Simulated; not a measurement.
Mo IV, 39 electrons, occupied as [Kr] 4d3.

Method: Dirac Kohn-Sham, PBE, spin-unpolarised, spherical densities, point nucleus; open shells fill j = l - 1/2 first; computed with a radial shooting solver on a logarithmic mesh with Libxc functionals.

Energy parts (eV):
part                       energy
total                 -110135.828
kinetic                114208.630
electron-nucleus      -264852.497
Hartree                 43848.475
exchange-correlation    -3340.436

Orbitals (lengths in bohr, moments of r in powers of bohr; <r^-3> diverges for s and p1/2):
orbital	occ.	eigenvalue (eV)	<r^-3>	<r^2>
1s1/2	2	-19845.75	-	0.001669
2s1/2	2	-2830.529	-	0.02779
2p1/2	2	-2606.467	-	0.02099
2p3/2	4	-2499.909	2397	0.02235
3s1/2	2	-508.8808	-	0.2106
3p1/2	2	-423.6408	-	0.2087
3p3/2	4	-406.0902	400.0	0.2190
3d3/2	4	-255.4778	58.36	0.2053
3d5/2	6	-252.1540	55.64	0.2087
4s1/2	2	-96.1617	-	1.362
4p1/2	2	-71.6696	-	1.625
4p3/2	4	-69.0888	59.00	1.702
4d3/2	3	-33.0055	5.160	3.019
4d5/2	0	-32.7191	4.904	3.064

The highest occupied level is 4d3/2 at -33.005 eV. Summed over all electrons, <r^2> = 25.82 bohr^2, which gives a Langevin (diamagnetic) susceptibility term of -20.4 x 10^-6 cm^3/mol. The density falls to 0.001 e/bohr^3 at r = 3.29 bohr. For comparison, the ionisation energy in NIST's Atomic Spectra Database is 40.3 eV (semi-empirical). In exact Kohn-Sham theory the highest level is minus the ionisation energy, but local and semilocal functionals leave it too shallow, through self-interaction and a potential that decays too fast; potentials with the right tail come closer.

Beside tabulated values, note that spin-unpolarised runs miss the spin-polarisation part of the exchange energy of open shells.

Time and hardware: the run behind this took 0.13 s of wall time on one thread (processor not recorded).
